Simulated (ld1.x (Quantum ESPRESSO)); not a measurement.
Building the TM potential for U (Z = 92) (PBE, scalar-relativistic).

ld1.x (Quantum ESPRESSO) 7.5 input, shortened:

```
&input
   title='U', zed=92., rel=1, dft='PBE', iswitch=3,
   config='[Rn] 5f3 6d1 7s0.5 7p0'
 /
 &inputp
   pseudotype=2, tm=.true., lloc=2,
   nlcc=.false.
 /
4
6S  1  0   2.00   0.00  1.45  1.45  0.0
6P  2  1   6.00   0.00  2.65  2.65  0.0
5F  4  3   3.00   0.00  1.15  1.15  0.0
6D  3  2   1.00   0.00  2.70  2.70  0.0
 &test
   configts(1)='5f3 6s2 6p6 6d1 7s0.5 7p0'
 /
```

Occupied shells without a wave of their own: 7s. They enter only through the test configuration that unscreens the potential.

All-electron outer shells of the reference configuration (PBE, scalar-relativistic, ld1.x):

```tsv
shell	level (eV)	outermost node (bohr)	outermost maximum (bohr)
5p	-216.67	0.41	0.71
5d	-108.43	0.43	0.80
6s	-57.34	0.78	1.35
6p	-32.70	0.89	1.61
5f	-12.75	0.44	1.05
7s	-12.03	1.74	3.25
6d	-10.94	1.07	2.32
7p	-7.67	2.17	4.28
```

Task: Does the generator finish with these settings?

Result: Yes, a potential is produced.

Task: Estimate the cutoffs (Ry, on a coarse ladder) from which the occupation-weighted sum of valence levels, in a spherical-Bessel basis at the reference potential, stays within 10 and 1 mRy of its value at 400 Ry.

Result: 140 Ry and 160 Ry.

Task: What does a ghost test show?

Result: No extra level below or beside the all-electron valence levels (s, p, f, d tested).

Task: Which valence shell sets the plane-wave cutoff?

Result: 5f: its level needs 160 Ry to come within 1 mRy, against 90 Ry for 6s.

Task: Tests: 5f3 6s2 6p6 6d1 7s2 7p0; 5f3 6s2 6p6 6d1 7s1 7p0; 5f3 6s2 6p6 6d1 7s0 7p0; 5f3 6s2 6p6 6d0 7s2 7p1; 5f3 6s1 6p6 6d1 7s2 7p0; 5f3 6s2 6p6 6d2 7s1 7p0; 5f3 6s2 6p6 6d1 7s1 7p1. Which has the largest error in its energy relative to the reference configuration, and how large is it?

Result: 5f3 6s1 6p6 6d1 7s2 7p0, with +1569 meV (all-electron minus pseudo) on +40.79 eV.

The run behind this took 2.7 s (wall time) on one thread (processor not recorded).
